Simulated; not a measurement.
The gradient vanishes at this geometry of BH2(CH3) (point group Cs).

```xyz
7

B     -0.8891     0.0000     0.0162
H     -1.5445     0.0000     1.0185
H     -1.4631     0.0000    -1.0360
C      0.6744     0.0000     0.0355
H      1.1375     0.0000     1.0240
H      1.0425    -0.8692    -0.5290
H      1.0425     0.8692    -0.5290
```
Charge 0, spin multiplicity 1.

Question: Is this stationary point a minimum or a saddle point for frozen-core CCSD(T)/def2-TZVP, restricted? Give the evidence from the Hessian.

Answer: First-order saddle, 158i cm⁻¹. Harmonic wavenumbers (cm⁻¹): 158i, 637, 664, 958, 1071, 1098, 1262, 1336, 1465, 1474, 2585, 2661, 3001, 3053, 3124. The lowest imaginary mode moves mainly H2, H6, H7, H3. Stepping along it and relaxing lowers the energy by 0.18 kcal/mol: the bonds are kept, in a shape that is trigonal planar (that point against this one: another conformation, H–B–C–H torsions 27/88/157° against 0/57/123/180°), and the point group is then Cs (minimum).
